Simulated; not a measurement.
Program: an electronic-structure code.

Input:

```yaml
accuracy: low
crystal:
  lattice:
    - [6.32, 0.0, 0.0]
    - [4.74, 6.703372, 0.0]
    - [0.0, 0.0, 17.703372]
  atoms:
    - { symbol: W, position: [-0.25, 0.3333333, 0.0564864] }
    - { symbol: W, position: [0.25, 0.3333333, 0.0564864] }
    - { symbol: W, position: [-0.25, 0.6666667, 0.0564864] }
    - { symbol: W, position: [0.25, 0.6666667, 0.0564864] }
    - { symbol: W, position: [-0.25, 1.0, 0.0564864] }
    - { symbol: W, position: [0.25, 1.0, 0.0564864] }
    - { symbol: W, position: [-0.00191292, 0.00581449, 0.17673662] }
    - { symbol: W, position: [0.50980704, 0.0014999, 0.17378792] }
    - { symbol: W, position: [0.00084893, 0.34201033, 0.16913524] }
    - { symbol: W, position: [0.49599254, 0.3411636, 0.17399946] }
    - { symbol: W, position: [0.01415388, 0.67304861, 0.18377354] }
    - { symbol: W, position: [0.49906025, 0.66903493, 0.17813341] }
    - { symbol: W, position: [-0.25705884, 0.34669388, 0.30876498] }
    - { symbol: W, position: [0.25896482, 0.32668585, 0.30340935] }
    - { symbol: W, position: [-0.26266304, 0.67298222, 0.30230825] }
    - { symbol: W, position: [0.25198515, 0.66275629, 0.30694701] }
    - { symbol: W, position: [-0.26577768, 1.00380793, 0.29998137] }
    - { symbol: W, position: [0.23715892, 1.01512207, 0.30245435] }
    - { symbol: W, position: [-0.02157574, -0.00793677, 0.42405552] }
    - { symbol: W, position: [0.51387512, -0.00917316, 0.42442949] }
    - { symbol: W, position: [-0.01383842, 0.34031816, 0.42843483] }
    - { symbol: W, position: [0.50479485, 0.33132829, 0.42468816] }
    - { symbol: W, position: [0.00443833, 0.64602385, 0.42572015] }
    - { symbol: W, position: [0.48242352, 0.69411682, 0.43252391] }
    - { symbol: B, position: [0.22607067, 1.02490864, 0.49004509] }
basis:
  ecutwfc: 420.0
kpoints:
  mp_grid: { grid: [2, 2, 1] }
hamiltonian:
  xc: pbesol
  pseudopotentials: { kind: paw, paw: { folder: soft_1 } }
scf:
  occupations: { method: fermi_dirac, width: 0.05 }
  lower_state_search: "off"
  max_iter: 3
md:
  timestep: 1.5
  n_steps: 25
  ensemble: nvt_nose_hoover
  temperature: 750.0
  initial_velocities: maxwell_boltzmann
  seed: 551843
  nose_hoover: { tau: 100.0, chain_length: 3 }
  constraints: [{ sites: [0, 1, 2, 3, 4, 5] }]
```

Run as:

```bash
$ dft run input.yaml --threads 4 --pin off --max-ram 10240MiB --backend cpu --events-out ev --progress --plain --runs-dir out
```

What happens when this is run?

The calculation stopped without meeting its thresholds.

```
[...]
Error: did not converge after 3 iterations: dr2 = 2.21e0 (threshold 2.50e-8), under the density mixer `msr1`, which `scf.mixing.algorithm: auto` chose by the deck's other keys (type `scf.mixing.algorithm: msr1` to keep it); raise `scf.max_iter`, which need not help a stalled SCF, or adjust the mixing (`scf.mixing`) or, under a smearing, its width (`scf.occupations.width`, in either direction: another width is another result); this run sums exchange and correlation on more points than the dense …
```

The run behind this (25 atoms in its input, 3 SCF iterations) lasted 7.6 s of wall time on 4 threads of Arm Neoverse V2, with a peak memory of 2.6 GiB. The host was shared, and the program was a development build.
